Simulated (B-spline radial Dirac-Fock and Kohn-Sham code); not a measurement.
# U⁶⁺: L3-M23M23 lines in intermediate coupling

System: uranium as U⁶⁺, 1s2 2s2 2p6 3s2 3p6 3d10 4s2 4p6 4d10 4f14 5s2 5p6 5d10 6s2 6p6.

Calculated with a radial B-spline solver, using multi-electron Dirac-Fock with separately optimised hole states, Breit and Lamb-shift corrections added in first order. The two-hole levels come from diagonalising the Coulomb interaction among the jj configurations; intensities are independent-particle Coulomb rates. Kinetic energies are from the vacuum level. No correlation.

```tsv
kinetic energy (eV)	J	leading jj holes (weight)	leading LS term (weight)	intensity (%)
6587.7	0	M2M2 (1.00)	³P0 (0.65)	0.0
7479.1	2	M2M3 (1.00)	¹D2 (0.68)	32.9
7491.5	1	M2M3 (1.00)	³P1 (1.00)	14.4
8345.6	0	M3M3 (1.00)	¹S0 (0.65)	12.5
8370.2	2	M3M3 (1.00)	³P2 (0.68)	40.2
```

The strongest line, by its leading LS label ³P2, lies at 8370.2 eV. The mean weight of the leading component is 1.00 in jj and 0.73 in LS coupling, so jj labels describe these levels better.
